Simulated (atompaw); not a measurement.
# PBE PAW (atompaw) dataset for tantalum, scalar-relativistic all-electron reference.

atompaw 4.2.0.5 was run on this input:

```
Ta 73
GGA-PBE scalarrelativistic loggrid 2001 logderivrange -9 5 351
6 6 5 4 0 0
6 0 0
6 1 0
5 2 3
0 0 0
c
c
c
c
v
v
c
c
c
v
v
c
c
v
c
2
2.80 2.10 2.55 2.15
n
n
y
2.7
n
custom polynom gramschmidtortho besselshape
3 0.5 troulliermartins
2.00
2.80
1.95
2.10
2.80
2.80
PWSCFOUT
UPFDX 0.0125d0 UPFXMIN -7.d0 UPFZMESH 73.d0
END
```

Command:

```bash
atompaw < Ta.input > Ta.log
```

Output (summary file):

```
Completed calculations for Ta (AE)

 Exchange-correlation type: GGA, Perdew-Burke-Ernzerhof

 Radial integration grid is logarithmic
 r0 =   9.3554737E-05 h =   6.8294958E-03   n =      2001 rmax =   8.0000000E+01

 Scalar relativistic calculation

 AEatom converged in  36 iterations
   nz     =  73.00
   delta  =       2.872826815511E-17

 All Electron Orbital energies:
  n  l      occupancy      energy
  1  0      2.0000000E+00 -4.9529149E+03
  2  0      2.0000000E+00 -8.5190051E+02
  3  0      2.0000000E+00 -1.9603902E+02
  4  0      2.0000000E+00 -4.0881320E+01
  5  0      2.0000000E+00 -6.5086074E+00
  6  0      0.0000000E+00 -1.3548018E+00
  2  1      6.0000000E+00 -7.4662229E+02
  3  1      6.0000000E+00 -1.6473139E+02
  4  1      6.0000000E+00 -3.0613265E+01
  5  1      6.0000000E+00 -4.0391016E+00
  6  1      0.0000000E+00 -9.2176435E-01
  3  2      1.0000000E+01 -1.2822551E+02
  4  2      1.0000000E+01 -1.7475616E+01
  5  2      3.0000000E+00 -1.3459132E+00
  4  3      1.4000000E+01 -2.9596201E+00

 Total energy
   Total                    :   -31207.39594243167085

 ---
 Completed calculations for Ta (SC)

 Exchange-correlation type: GGA, Perdew-Burke-Ernzerhof

 Radial integration grid is logarithmic
 r0 =   9.3554737E-05 h =   6.8294958E-03   n =      2001 rmax =   8.0000000E+01

 Scalar relativistic calculation

 SCatom converged in   4 iterations
   nz     =  73.00
   delta  =       4.378817472122E-17

 Valence Electron Orbital energies:
  n  l      occupancy      energy
   5  0      2.0000000E+00 -6.5086074E+00
   6  0      0.0000000E+00 -1.3548018E+00
   5  1      6.0000000E+00 -4.0391016E+00
   6  1      0.0000000E+00 -9.2176435E-01
   5  2      3.0000000E+00 -1.3459132E+00

 Total energy
   Total                    :   -31207.39594243383908
   Valence                  :     -724.68512011580208

 PAW parameters:
       lmax =            2
         rc =    2.8166313959580673
        irc =         1511
   rc_shape =    2.1142323065446451
    rc_vloc =    2.5597903387434213
    rc_core =    2.1579984657412172
   Vloc: Norm-conserving Troullier-Martins with l= 3;e=   5.0000E-01
   Projector type: polynomial pseudization + Gram-Schmidt ortho.
   Bessel compensation charge shape zeroed at   2.1142E+00

 Number of basis functions     6
 No.   n  nodes  l      Energy         Cp coeff         Occ
  1    5    4    0   -0.6508607E+01  0.1000000E+01  0.2000000E+01
  2    6    5    0   -0.1354802E+01 -0.2006042E-01  0.0000000E+00
  3    5    3    1   -0.4039102E+01  0.1000000E+01  0.6000000E+01
  4    6    4    1   -0.9217644E+00 -0.2159978E+00  0.0000000E+00
  5    5    2    2   -0.1345913E+01  0.1000000E+01  0.3000000E+01
  6  999    3    2    0.2700000E+01 -0.9790578E+00  0.0000000E+00

 Eigenvalues of overlap operator (in the basis of projectors):
    1        3.61409729E-01
    2        1.00110953E+00
    3        1.23226199E+00
    4        2.29945272E+02
    5        5.61567548E+03
    6        8.16253053E+04

 Orbital leakage outside PAW augmentation regions
   orb  is_core?  %out_of_sphere
   1 0    T           0.00
   2 0    T           0.00
   3 0    T           0.00
   4 0    T           0.00
   5 0    F           0.06
   6 0    F          49.74
   2 1    T           0.00
   3 1    T          -0.00
   4 1    T           0.00
   5 1    F           0.56
   6 1    F          75.57
   3 2    T           0.00
   4 2    T           0.00
   5 2    F          14.88
   4 3    T           0.03

 Summary of PAW energies
   Total valence energy     :   -724.68512134108346
   Smooth energy            :     38.93448906885169
   One center               :   -763.61961040993515
   Smooth kinetic           :     27.48395698906049
   Vloc energy              :      4.78976251107779
   Smooth exch-corr         :    -11.52122240548141
   One-center xc            :   -617.92072102429495
```

Note: ghost state, extra bound levels that the all-electron valence spectrum of the same l lacks: s at -26.1 eV. A true bound ghost makes a file unfit for plane-wave use.

The run took about 9.4 s on one core of a shared server CPU.
